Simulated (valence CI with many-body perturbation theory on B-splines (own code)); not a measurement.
Values are calculated unless marked as measured or tabulated.
Db⁴¹⁺: what the settings do

Level of theory: configuration interaction combined with many-body perturbation theory (CI+MBPT): four valence electrons over a frozen Dirac-Fock core [Kr] 4d10 4f14, a basis of 6 s, 6 p, 5 d, 3 f, 1 g functions for each j, with the one-electron correlation potential Σ1, the two-electron term Σ2, the three-electron term Σ3, Breit, model QED; selected CI, second order for the rest, scaled by the run's own slope (own B-spline code, finite nucleus).

No measured spectrum was set against this ion. As an estimate, large intervals hold to a few tenths of a per cent, small ones and those within an open d or f shell to about a per cent. The list stops below the first excitations out of the core. The start configuration was taken from a lighter ion of the sequence.

The reference run has the lowest level (5s^2 5p1/2^2) J=0 and an ionisation energy of 1735.12 eV. Its largest variational space holds 6131 state functions.

Levels are named by their leading jj configuration (3d3/2^4 stands for four electrons in 3d with j = 3/2), which in mixed levels can hold well under half, so a name can repeat and another be missing.

Changed runs:
A. scale of Σ2 1 → 0
B. box radius (bohr) 3.5554 → 1.76
C. highest l in the core sums 6 → 4; factor on the speed of light 1 → 100; QED terms on → off
D. scale of Σ1 1 → 3 (bad on purpose)

Excitation energies of the reference run in cm⁻¹, and shifts in cm⁻¹:

```
                 Level  Reference      A        B         C       D
(5s^2 5p1/2 5p3/2) J=1    1369530  -5037      +13  -1369503  +15164
(5s^2 5p1/2 5p3/2) J=2    1395570  -4291      +12            +15172
(5s 5p1/2^2 5p3/2) J=2    2140870  -6866      +16            +14301
(5s 5p1/2^2 5p3/2) J=1    2227810  +1205      +14  -1631029  +14424
Ionisation energy (eV)    1735.12  -1.19  +0.0053   -201.93   +6.74
```

A blank means that the level has no clear partner in that run.

Cost: 5 timed runs behind this took 34 to 45 s of wall time each (median 42 s), on one thread of Intel Xeon 6975P-C (Granite Rapids). The hosts were shared with other jobs.
